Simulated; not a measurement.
Values are calculated unless marked as measured or tabulated.
Species: the iridium ion Ir3+. Configuration: [Xe] 4f14 5d5 5f1 (not the ground configuration). Level of theory: Dirac Kohn-Sham, PBEsol, spin-unpolarised, spherical densities, finite nucleus; open shells fill j = l - 1/2 first; Fermi nuclear charge, rms radius 5.4032 fm (a radial shooting solver on a logarithmic mesh with Libxc functionals).

Normalised radial functions P(r) = r R(r) (large component), r in bohr:

```
   r/bohr * 5d3/2, o 5f7/2 (the largest magnitude, 0.919, reaches the edge; | marks zero, & curves that meet)
 0.003138                             &
 0.004287                             &
 0.005857                             &
 0.008001                             &
  0.01093                             &
  0.01493                             &
  0.02057                             o*
   0.0281                             o*
  0.03838                             o  *
  0.05244                             o    *
  0.07164                             o      *
  0.09787                             |o       *
   0.1337                             |o      *
   0.1841                             | &
   0.2515                      *      |  o
   0.3436                *            |   o
   0.4695                    *        |  o
   0.6414                             |o   *
   0.8762                           o |                   *
    1.197                       o     |                          *
    1.648                   o         |                      *
    2.252                o            |            *
    3.077             o               |    *
    4.203               o             |*
    5.742                    o        *
    7.845                          o  *
    10.72                            o*
```

5d3/2: eigenvalue -43.249 eV, 2 radial nodes at r = 0.197, 0.578 bohr, <r> = 1.47 bohr, 90 % of the charge inside 2.21 bohr. 5f7/2 (empty): eigenvalue -12.192 eV, 1 radial node at r = 0.738 bohr, <r> = 3.77 bohr, 90 % of the charge inside 5.71 bohr.

Run time: the calculation behind this needed 0.16 s (wall time) on one thread of Arm Neoverse V2. The host was shared, so the time is rough.
